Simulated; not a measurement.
Reactions of FGeH₅SSi, SMILES `[F][GeH2][SiH2]S`.

Isolated molecules relaxed with PBE0-D4/def2-TZVP; ΔE leaves out vibrations. CBS: MP2 limit from def2 TZ/QZ plus the TZ coupled-cluster correction, frozen cores. This one scheme is used for every species. For Ge outer-core shells are correlated without core-valence functions, which leaves a few kJ/mol of doubt a bond. Scalar relativity is left out up to krypton. One conformer a species, not always the lowest.

**Question.** Order these by ΔE at CCSD(T)/CBS, lowest first. (An estimate is asked.)
A. `[F][GeH2][SiH2]S` + `[OH][AlH2]` → `[AlH2][O][SiH2]S` + `[F][GeH3]`
B. `[F][GeH2][SiH2]S` + CH₄ → `C[SiH2][GeH2][F]` + H₂S
C. `[F][GeH2][SiH2]S` + `O[SiH](F)F` → `F[SiH](F)O[SiH2]S` + `[F][GeH3]`
D. `[F][GeH2][SiH2]S` + CH₃OH → `CO[SiH2]S` + `[F][GeH3]`
E. `[F][GeH2][SiH2]S` + `C[SiH](O)F` → `O[SiH](F)[SiH2]S` + `[CH3][GeH2][F]`
F. `[F][GeH2][SiH2]S` + H–F → `[F][GeH2][F]` + `[SiH3]S`
G. `[F][GeH2][SiH2]S` + `O[SiH2]CC[SiH3]` → `[F][GeH2][CH2][SiH3]` + `O[SiH2]C[SiH2]S`
H. `[F][GeH2][SiH2]S` + `C=CCS` → `S[SiH2][GeH3]` + `C=C(F)CS`

**Answer.** A (-112.2 kJ/mol), C (-103.0 kJ/mol), D (-85.2 kJ/mol), G (-64.3 kJ/mol), F (-54.5 kJ/mol), E (+28.2 kJ/mol), B (+58.0 kJ/mol), H (+107.7 kJ/mol).

Largest T1 diagnostic: 0.013, for `O[SiH](F)[SiH2]S`.

Wall times of runs on species here: PBE0-D4/def2-TZVP vibrational analysis (18 runs), 1.2 s to 4.4 min each. They ran on 2 to 4 threads of various AMD EPYC and Arm Neoverse processors (where recorded), plus one NVIDIA H100 GPU for 2 of the runs. Some shared hosts and GPUs; development build.
